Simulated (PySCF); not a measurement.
C$_{4}$H$_{14}$OSi$_{2}$, charge +1, doublet, at a GFN2-xTB geometry (a state made from the parent by changing its charge; the spin is typed, not shown lowest), with bond 9-1 at 1.4 times its length.

Input for PySCF:
```python
from pyscf import gto, scf, mcscf, mrpt
import numpy

mol = gto.Mole()
mol.atom = '''
    C     2.319356    1.466138   -0.090982
    Si    1.599263   -0.204157    0.535675
    C     2.174338   -1.482629   -0.781867
    O    -0.017608   -0.091365    0.393649
    Si   -1.642604   -0.020724    0.433236
    C    -2.129007    1.717838   -0.231545
    C    -2.274025   -1.230929   -0.922430
    H     1.999209    1.678064   -1.106474
    H     1.840564    2.579660    0.824306
    H     3.402295    1.428014   -0.063066
    H     1.891732   -0.542914    1.920132
    H     1.745668   -2.449707   -0.541026
    H     3.255261   -1.561752   -0.763557
    H     1.858074   -1.191739   -1.778858
    H    -2.057930   -0.319431    1.795327
    H    -1.723747    1.888718   -1.224114
    H    -3.208941    1.802095   -0.271973
    H    -1.741385    2.471927    0.445287
    H    -1.973079   -2.239290   -0.658533
    H    -1.864882   -0.981084   -1.896498
    H    -3.355975   -1.187671   -0.972464
'''
mol.basis = 'sto-3g'
mol.charge = 1
mol.spin = 1
mol.verbose = 3
mol.build()

mf = scf.ROHF(mol)
mf.kernel()
mc = mcscf.CASSCF(mf, 7, 5)
mc.fix_spin_(ss=0.75)
mc.kernel()
occ = numpy.linalg.eigvalsh(mc.fcisolver.make_rdm1(mc.ci, mc.ncas, mc.nelecas))[::-1]
ss = mc.fcisolver.spin_square(mc.ci, mc.ncas, mc.nelecas)[0]
print('natural occupations', occ.round(4), ' <S^2>', round(ss, 4))
e2 = mrpt.NEVPT(mc).kernel()
print('E(NEVPT2) = %.10f' % (mc.e_tot + e2))
```

Q: Predict the nuclear repulsion energy from CASSCF(5,7)+NEVPT2/STO-3G in PySCF.

A: 470.0863 Eh

Q: What natural occupations of the active orbitals does CASSCF(5,7)+NEVPT2/STO-3G give?

A: 1.97, 1.92, 1.00, 0.08, 0.03, 0.00, 0.00

Q: What number of basis functions does CASSCF(5,7)+NEVPT2/STO-3G give?

A: 57

Q: Predict the SCF-reference Mulliken (on the basis functions themselves) charges in atom order from CASSCF(5,7)+NEVPT2/STO-3G.

A: C1 -0.29, Si2 0.95, C3 -0.35, O4 -0.31, Si5 0.95, C6 -0.35, C7 -0.35, H8 0.08, H9 0.03, H10 0.09, H11 -0.10, H12 0.08, H13 0.10, H14 0.08, H15 -0.10, H16 0.08, H17 0.10, H18 0.08, H19 0.08, H20 0.08, H21 0.10

Q: Estimate the total energy that CASSCF(5,7)+NEVPT2/STO-3G returns for this input.

A: -803.0180 Eh

These values belong to the state on which the SCF converged, which isn't shown to be the lowest.
